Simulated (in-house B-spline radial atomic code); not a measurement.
Whole-atom quantities along the 8-electron series, configuration [He] 2s2 2p4. Computed with an all-electron radial atomic-structure program (B-spline basis): non-relativistic Hartree-Fock, average of the configuration, point nuclei.

This level leaves out relativity, spin-orbit splitting included, which matters for heavy ions.

| ion | Z | E/Z² (Eh) | Σ<r²> (bohr²) | n(0)/Z³ (bohr⁻³) | Lamb diamagnetic shielding (ppm) | repulsion over attraction |
| --- | --- | --- | --- | --- | --- | --- |
| Th82+ | 90 | -1.6879 | 0.027871 | 0.7041 | 5490.7 | 0.017781 |
| Pa83+ | 91 | ? | ? | ? | ? | ? |
| U84+ | 92 | -1.6893 | 0.02663 | 0.70436 | 5614.95 | 0.017399 |
| Np85+ | 93 | -1.6899 | 0.02604 | 0.70449 | 5677.08 | 0.017215 |
| Pu86+ | 94 | -1.6905 | 0.025469 | 0.70461 | 5739.2 | 0.017034 |
| Am87+ | 95 | -1.6911 | 0.024917 | 0.70473 | 5801.33 | 0.016857 |
| Cm88+ | 96 | -1.6918 | 0.024383 | 0.70484 | 5863.46 | 0.016683 |
| Bk89+ | 97 | -1.6923 | 0.023866 | 0.70496 | 5925.58 | 0.016513 |
| Cf90+ | 98 | ? | ? | ? | ? | ? |
| Es91+ | 99 | -1.6935 | 0.02288 | 0.70518 | 6049.84 | 0.016184 |
| Fm92+ | 100 | -1.694 | 0.022409 | 0.70529 | 6111.96 | 0.016024 |
| Md93+ | 101 | -1.6946 | 0.021953 | 0.7054 | 6174.09 | 0.015867 |
| No94+ | 102 | -1.6951 | 0.021511 | 0.7055 | 6236.22 | 0.015713 |
| Lr95+ | 103 | -1.6957 | 0.021082 | 0.7056 | 6298.34 | 0.015562 |
| Rf96+ | 104 | ? | ? | ? | ? | ? |
| Db97+ | 105 | -1.6967 | 0.020262 | 0.7058 | 6422.6 | 0.015269 |
| Sg98+ | 106 | -1.6972 | 0.019869 | 0.7059 | 6484.72 | 0.015127 |
| Bh99+ | 107 | -1.6977 | 0.019488 | 0.70599 | 6546.85 | 0.014987 |

(1) Fill in the row of Pa83+.

(2) Fill in the row of Cf90+.

(3) Fill in the row of Rf96+.

(4) With what power of Z does the column «Σ<r²> (bohr²)» change over this range?

Answers

(1) E/Z² (Eh): -1.6886; Σ<r²> (bohr²): 0.02724; n(0)/Z³ (bohr⁻³): 0.70423; Lamb diamagnetic shielding (ppm): 5552.82; repulsion over attraction: 0.017588.

(2) E/Z² (Eh): -1.6929; Σ<r²> (bohr²): 0.023365; n(0)/Z³ (bohr⁻³): 0.70507; Lamb diamagnetic shielding (ppm): 5987.71; repulsion over attraction: 0.016347.

(3) E/Z² (Eh): -1.6962; Σ<r²> (bohr²): 0.020666; n(0)/Z³ (bohr⁻³): 0.7057; Lamb diamagnetic shielding (ppm): 6360.47; repulsion over attraction: 0.015414.

(4) A fit of the logarithm of its size against log Z from Z = 90 to 107 has slope -2.07. Unscreened non-relativistic hydrogenic orbitals would give -2.

Cost: 18 timed runs behind this took 0.02 to 0.08 s of wall time each (median 0.03 s), on one thread (processor not recorded).
